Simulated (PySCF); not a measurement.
Al2Cl4F2, neutral, multiplicity 1. Atoms are numbered in the order given.

```xyz
8

Al     0.0000     0.0000     1.4050
Al     0.0000     0.0000    -1.4050
F      1.1723     0.0000     0.0000
Cl     0.0000     1.8446     2.3669
Cl     0.0000    -1.8446     2.3669
F     -1.1723     0.0000     0.0000
Cl     0.0000     1.8446    -2.3669
Cl     0.0000    -1.8446    -2.3669
```
Charge 0, spin multiplicity 1.

Geometry: B3LYP-D3(BJ)/def2-SVP. The isomer is the one that the SMILES or the coordinates give; other isomers of the formula were not compared.

All values below come from PySCF with HF/def2-TZVP.

ESP charges are fitted to the potential on shells at 1.4 to 2.0 van der Waals radii. Atomic charges (e):

```csv
atom,Mulliken,ESP fit
Al1,0.94,?
Al2,0.94,?
F3,-0.37,?
Cl4,-0.28,?
Cl5,-0.28,?
F6,-0.37,?
Cl7,-0.28,?
Cl8,-0.28,?
```

Complete the blanks. (Estimate from the structure and the level; the computed values follow.)


- Al1, ESP fit: 0.60
- Al2, ESP fit: 0.60
- F3, ESP fit: -0.17
- Cl4, ESP fit: -0.21
- Cl5, ESP fit: -0.21
- F6, ESP fit: -0.17
- Cl7, ESP fit: -0.21
- Cl8, ESP fit: -0.21
